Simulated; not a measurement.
C6H5CuO⁻, that is CuCp(CO) with one electron more. Charge -1, multiplicity 2. Geometry PBE-D4/def2-SVP, that of the neutral singlet; atoms count from 1.

Cartesian coordinates in Å:
```
Cu -0.0084 0.9836 0.3746
C 1.1998 -0.8090 -0.0408
C 0.6133 -0.3464 -1.2657
C -0.8131 -0.4115 -1.1265
C -1.1081 -0.9143 0.1843
C 0.1359 -1.1599 0.8553
H 2.2733 -0.8906 0.1695
H 1.1596 -0.0122 -2.1563
H -1.5488 -0.1358 -1.8920
H -2.1091 -1.0905 0.5971
H 0.2531 -1.5570 1.8712
C -0.0206 2.6322 1.0067
O -0.0270 3.7114 1.4226
```

The highest occupied level of the charge -1 doublet lies above zero (up to 2.62 eV). By energy differences it is unbound by 0.39 eV (vertical, to the charge 0 singlet, at PBE-D4/def2-TZVPD) and held by the finite basis.

(1) Estimate the Mulliken populations from the PBE/def2-TZVPD orbitals of the program.

(2) Where does the spin sit?

(3) And the Mayer bond orders between bonded heavy atoms (over 0.3)?

Results:

(1) 
```tsv
atom	charge (e)	spin (α − β)	d electrons
Cu1	-0.75	0.17	9.32
C2	-0.50	0.26	–
C3	0.07	-0.28	–
C4	-0.26	0.03	–
C5	-0.27	0.04	–
C6	0.08	-0.30	–
H7	0.17	0.08	–
H8	0.31	-0.04	–
H9	0.20	0.06	–
H10	0.19	0.06	–
H11	0.31	-0.05	–
C12	-0.31	0.82	–
O13	-0.22	0.16	–
```
Mulliken values and Mayer orders depend strongly on the basis. With diffuse functions, as here, like atoms can get unlike values, and bond orders can come out too low or too high.

(2) Summed by element: Cu 0.17, C 0.57, H 0.10, O 0.16, of 1 unpaired in all. Largest on single atoms: C12 0.82, C6 -0.30, C3 -0.28.

(3) Cu1–C2 0.46 (2.20 Å); Cu1–C4 0.31 (2.20 Å); Cu1–C5 0.32 (2.20 Å); Cu1–C12 1.62 (1.77 Å); C2–C3 0.82 (1.43 Å); C2–C6 0.82 (1.43 Å); C3–C4 1.00 (1.43 Å); C4–C5 0.93 (1.43 Å); C5–C6 0.99 (1.43 Å); C12–O13 1.87 (1.16 Å). Values over 0.3 also appear between atoms too far apart for a bond (C2–C12 0.43 at 3.80 Å); they arise where an orbital or an unpaired electron spreads over both atoms.
